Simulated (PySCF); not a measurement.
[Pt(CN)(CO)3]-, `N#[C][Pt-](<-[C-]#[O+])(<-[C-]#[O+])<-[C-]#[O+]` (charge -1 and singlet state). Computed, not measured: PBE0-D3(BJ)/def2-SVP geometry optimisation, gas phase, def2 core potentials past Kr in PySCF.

```
atom  x, y, z in Å
Pt1   -0.0098   -0.0099   -0.1873
C2     0.2867   -0.0086    1.9032
N3     0.4485   -0.0084    3.0591
C4     1.7800   -0.0069   -0.9252
O5     2.8393   -0.0018   -1.3782
C6    -1.0045    1.6169   -0.5206
O7    -1.5979    2.5815   -0.7300
C8    -1.0081   -1.6336   -0.5191
O9    -1.6016   -2.5986   -0.7276
```

Task: Which two atoms are farthest apart?

Result: O5···O9 and O7···O9, 5.185 Å down to 5.180 Å.

Task: Work out the bond lengths Pt1–C4, Pt1–C6, Pt1–C8, C2–N3, C4–O5, C6–O7 in bohr.

Result: For Pt1–C4 the difference vector is (1.7898, 0.0030, -0.7379) Å, of length 1.9359 Å. 1 bohr = 0.529177 Å. Pt1–C4 3.658; Pt1–C6 3.658; Pt1–C8 3.656; C2–N3 2.206; C4–O5 2.177; C6–O7 2.176 bohr.

Task: What is the repulsion energy of the bare nuclei, Σ ZA·ZB/RAB?

Result: 1138.13 Eh over 36 pairs, with full nuclear charges and distances in bohr; the largest single term is 128.01 Eh (Pt1 with C8).

Task: Where is the centre of mass (commonest isotopes), and what is the radius of gyration?

Result: Mass 304.953 u; centre at (-0.002, -0.009, -0.130) Å; Rg = √(Σ m r²/M) = 1.615 Å. As Ia + Ib + Ic = 2 Σ m r², the three principal moments sum to 1590.5 u·Å².

Task: What are the angles C2–Pt1–C4, C4–Pt1–C6, C4–Pt1–C8, C2–Pt1–C6, Pt1–C2–N3, Pt1–C4–O5, Pt1–C6–O7, Pt1–C8–O9?

Result: From the scalar product of the two bond vectors; for C2–Pt1–C4 it is -1.0119 Å² over 2.1114 × 1.9359 Å², cos θ = -0.2476. C2–Pt1–C4 104.3°; C4–Pt1–C6 114.1°; C4–Pt1–C8 114.4°; C2–Pt1–C6 104.0°; Pt1–C2–N3 179.9°; Pt1–C4–O5 179.2°; Pt1–C6–O7 179.4°; Pt1–C8–O9 179.4°.

Task: Write the matrix of distances between heavy atoms (Å, lower triangle).

Result: 
```
Pt1   0.000
C2    2.111  0.000
N3    3.279  1.167  0.000
C4    1.936  3.198  4.201  0.000
O5    3.088  4.157  5.040  1.152  0.000
C6    1.936  3.191  4.191  3.249  4.258  0.000
O7    3.087  4.147  5.025  4.260  5.175  1.152  0.000
C8    1.935  3.191  4.191  3.253  4.267  3.251  4.261  0.000
O9    3.087  4.147  5.025  4.265  5.185  4.263  5.180  1.152  0.000
```

The point group is C3v within 0.08 Å; differences among equivalent distances and angles are scatter left by the optimiser. No frequency check.

The run took 2.8 min of wall time on one thread, Arm Neoverse V1 (aarch64), on a shared host, and the process peaked at 0.55 GiB of memory. This is the geometry optimisation.
